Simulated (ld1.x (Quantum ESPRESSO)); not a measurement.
# Pseudopotential generation for tellurium: PAW, PBE, fully relativistic.

ld1.x (Quantum ESPRESSO) 7.5 input, shortened:

```
&input
   title='Te', zed=52., rel=2, dft='PBE', iswitch=3,
   config='[Kr] 4d10 5s2 5p2', rel_dist='average'
 /
 &inputp
   pseudotype=3, lpaw=.true., tm=.true., lloc=-2, rcloc=1.15,
   nlcc=.false.,
   which_augfun='PSQ', rmatch_augfun=1.05
 /
4
5S  1  0   2.00   0.00  1.75  2.00  0.0
5S  1  0   0.00  -1.35  1.75  2.00  0.0
5P  2  1   2.00   0.00  1.20  1.55  0.0
5P  2  1   0.00  -1.35  1.20  1.55  0.0
 &test
   configts(1)='5s2 5p2'
 /
```

Open shells are filled in proportion to 2j + 1 (rel_dist='average').

All-electron outer shells of the reference configuration (PBE, scalar-relativistic, ld1.x):

| shell | level (eV) | outermost node (bohr) | outermost maximum (bohr) |
| --- | --- | --- | --- |
| 5s | -32.71 | 0.91 | 1.75 |
| 5p | -22.30 | 0.99 | 2.04 |

Task: Is a potential produced?

Result: No. ld1.x (Quantum ESPRESSO) 7.5 stopped with "new_paw_hamiltonian: negative rho": the spherical valence density built from the smooth waves and the augmentation charge turned negative at some radius.

The run behind this lasted 0.17 s of wall time on one thread (processor not recorded).
